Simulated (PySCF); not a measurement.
C2F3, charge +1, singlet, geometry from GFN2-xTB (a state made from the parent by changing its charge); PySCF with PBE0/def2-SV(P).

Input for PySCF:
```python
from pyscf import gto, scf, dft

mol = gto.Mole()
mol.atom = '''
    F     1.15534573   -0.27859123    1.65921878
    C     0.64791534   -0.21945991    0.54912857
    C    -0.30479253    0.09007091   -0.33774232
    F    -0.22913886    1.14836299   -1.06021752
    F    -1.15495540   -0.78351243   -0.73992543
'''
mol.basis = 'def2-sv(p)'
mol.charge = 1
mol.verbose = 4
mol.build()

mf = dft.RKS(mol)
mf.xc = 'pbe0'
mf.kernel()
mf.analyze()
```

Output, abridged:

```
PySCF version 2.14.0

[INPUT] verbose = 4
[INPUT] num. atoms = 5
[INPUT] num. electrons = 38
[INPUT] charge = 1
[INPUT] spin (= nelec alpha-beta = 2S) = 0
[INPUT] symmetry False subgroup None
[INPUT] Mole.unit = angstrom
[INPUT] Symbol           X                Y                Z      unit          X                Y                Z       unit  Magmom
[...]
nuclear repulsion = 163.798002543637
number of shells = 30
number of NR pGTOs = 120
number of NR cGTOs = 70
basis = def2-sv(p)
ecp = {}

******** <class 'pyscf.dft.rks.RKS'> ********
method = RKS
initial guess = minao
damping factor = 0
level_shift factor = 0
DIIS = <class 'pyscf.scf.diis.CDIIS'>
diis_start_cycle = 1
diis_space = 8
diis_damp = 0
SCF conv_tol = 1e-09
SCF conv_tol_grad = None
SCF max_cycles = 50
direct_scf = True
direct_scf_tol = 1e-13
XC library pyscf.dft.libxc version 7.1.2
    S. Lehtola, C. Steigemann, M. J. T. Oliveira, and M. A. L. Marques,  SoftwareX 7, 1–5 (2018)
XC functionals = pbe0
    C. Adamo and V. Barone,  J. Chem. Phys. 110, 6158 (1999)
    M. Ernzerhof and G. E. Scuseria,  J. Chem. Phys. 110, 5029 (1999)
radial grids:
    Treutler-Ahlrichs [JCP 102, 346 (1995); DOI:10.1063/1.469408] (M4) radial grids

becke partition: Becke, JCP 88, 2547 (1988); DOI:10.1063/1.454033
pruning grids: <function nwchem_prune>
grids dens level: 3
symmetrized grids: False
atomic radii adjust function: <function treutler_atomic_radii_adjust>
small_rho_cutoff = 0
Set gradient conv threshold to 3.16228e-05
Initial guess from minao.
tot grids = 71024
init E= -375.913076114297
[...]
cycle= 1 E= -374.412018712174  delta_E=  1.5  |g|= 0.835  |ddm|= 2.73
[...]
cycle= 2 E= -374.077649666899  delta_E= 0.334  |g|= 1.61  |ddm|= 1.68
[...]
cycle= 3 E= -374.554767954552  delta_E= -0.477  |g|= 0.161  |ddm|= 1.17
[...]
cycle= 4 E= -374.558479525685  delta_E= -0.00371  |g|= 0.0801  |ddm|= 0.208
[...]
cycle= 5 E= -374.559933605601  delta_E= -0.00145  |g|= 0.0265  |ddm|= 0.104
[...]
cycle= 6 E= -374.560095844451  delta_E= -0.000162  |g|= 0.00642  |ddm|= 0.0308
[...]
cycle= 7 E= -374.560102196917  delta_E= -6.35e-06  |g|= 0.00204  |ddm|= 0.00513
[...]
cycle= 8 E= -374.560103125483  delta_E= -9.29e-07  |g|= 0.00023  |ddm|= 0.00174
[...]
cycle= 9 E= -374.560103143999  delta_E= -1.85e-08  |g|= 3.08e-05  |ddm|= 0.000332
[...]
cycle= 10 E= -374.560103144284  delta_E= -2.85e-10  |g|= 5.04e-06  |ddm|= 4.74e-05
[...]
Extra cycle  E= -374.560103144276  delta_E= 8.19e-12  |g|= 7.89e-06  |ddm|= 1.3e-05
converged SCF energy = -374.560103144276
**** SCF Summaries ****
Total Energy =                        -374.560103144275672
Nuclear Repulsion Energy =             163.798002543637352
One-electron Energy =                 -831.899318505048768
Two-electron Energy =                  293.541212817135715
Two-electron Coulomb Energy =          334.909633486824475
DFT Exchange-Correlation Energy =      -41.368420669688788
HOMO-LUMO gap [eV] =                     3.891341384960501
**** MO energy ****
[...]
 ** Mulliken pop on meta-lowdin orthogonal AOs  **
 ** Mulliken pop  **
 ** Mulliken atomic charges  **
charge of    0F =      0.07906
charge of    1C =      0.50926
charge of    2C =      0.59141
charge of    3F =     -0.08987
charge of    4F =     -0.08987

WARN: System has nonzero charge 1; the dipole moment is origin-dependent.
Location of origin: [0. 0. 0.]

Dipole moment(X, Y, Z, Debye):  1.28551, -0.29779,  1.91961
```
